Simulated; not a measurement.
Start from `B[SiH2][SiH](C)F` and change one atom or group to get `B[SiH2][SiH](C)N`.

PBE0-D4/def2-TZVP geometries, multiplicity 1. Each molecule was computed in one conformer, which needn't be the lowest.

| property | `B[SiH2][SiH](C)F` |
| --- | --- |
| LUMO energy (PBE/def2-TZVPP) / eV | -3.37 |
| HOMO energy (PBE/def2-TZVPP) / eV | -6.66 |
| size of the dipole moment (ωB97M-V/def2-TZVPP) / D | 1.46 |
| LUMO energy (B3LYP/def2-TZVPP) / eV | -2.62 |
| HOMO–LUMO gap (PBE/def2-TZVPP) / eV | 3.29 |
| HOMO–LUMO gap (ωB97M-V/def2-TZVPP) / eV | 9.22 |

(1) Give the same properties after the change, and the shifts. (Best estimate.)

## Answers

(1) The calculation gave: 
| property | `B[SiH2][SiH](C)N` | shift |
| --- | --- | --- |
| LUMO energy (PBE/def2-TZVPP) / eV | -3.12 | 0.25 |
| HOMO energy (PBE/def2-TZVPP) / eV | -5.67 | 0.99 |
| size of the dipole moment (ωB97M-V/def2-TZVPP) / D | 1.03 | -0.43 |
| LUMO energy (B3LYP/def2-TZVPP) / eV | -2.42 | 0.20 |
| HOMO–LUMO gap (PBE/def2-TZVPP) / eV | 2.55 | -0.74 |
| HOMO–LUMO gap (ωB97M-V/def2-TZVPP) / eV | 8.44 | -0.78 |

With PBE0 the HOMO rises by 0.98 eV and the LUMO rises by 0.20 eV, so the gap narrows by about 0.78 eV. PBE moves the HOMO by 0.99 eV and ωB97M-V by 0.94 eV. Dipoles are sizes alone; their direction can turn.

B3LYP here is the variant with VWN-RPA as its local correlation; programs differ in this.

Wall-clock times of runs on species here (13 to 15 atoms): PBE0-D4/def2-TZVPP single point (2 runs), 1.6 to 3.1 s each; B97M-V/def2-TZVPP single point, 8 s; wB97M-V/def2-TZVPP single point (2 runs), 5.5 to 11 s each; PBE0-D4/def2-TZVP relaxation (2 runs), 22 s to 1.9 min each; PBE0-D4/def2-TZVP vibrational analysis, 2.6 min. They ran on 4 threads of AMD EPYC 7B13 or AMD EPYC 9R45. The hosts were shared with other jobs. The program was a development build.
